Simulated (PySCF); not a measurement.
**Ionisation energy of Th⁷⁶⁺ by level of theory**

Th⁷⁶⁺ [Ne] 3s2 3p2 (3P) → Th⁷⁷⁺ [Ne] 3s2 3p1 (2P), as a difference of total energies. All numbers are calculated (PySCF 2.14, the spin-free X2C one-electron Hamiltonian (Gaussian nucleus), in an uncontracted even-tempered set (16 s from 26 bohr⁻², ratio 2.5; 12 p from 34 bohr⁻², ratio 2.5; 4 d from 130 bohr⁻², ratio 2.7; 4 f from 190 bohr⁻², ratio 2.7)). Correlated levels: outer shells: 1s2 frozen; virtual orbitals above 40 to 60 times the deepest correlated orbital energy dropped. The calculations carry no spin-orbit coupling.

```csv
method,ionisation energy (eV)
UHF,10154.2
PBE,10156.4
PBE0,10156.2
r2SCAN,10157.3
M06-L,10155.0
TPSSh,10156.6
MP2 (outer shells),10155.0
```

Q: Estimate what SCS-MP2 (outer shells) gives.

A: 10154.8 eV, closest to MP2 (outer shells) among the rows shown.

Q: Estimate what LDA gives.

A: 10154.3 eV, closest to UHF among the rows shown.

Spin-orbit coupling is strong in these open shells (close to jj coupling). The scalar numbers leave it out and a first-order estimate fails, so it can dominate the gap to the real levels.

Breit and QED terms and the two-electron picture change are absent.

For comparison: 10790 ± 110 eV (theoretical estimate listed by NIST; NIST Atomic Spectra Database, ionization energies).
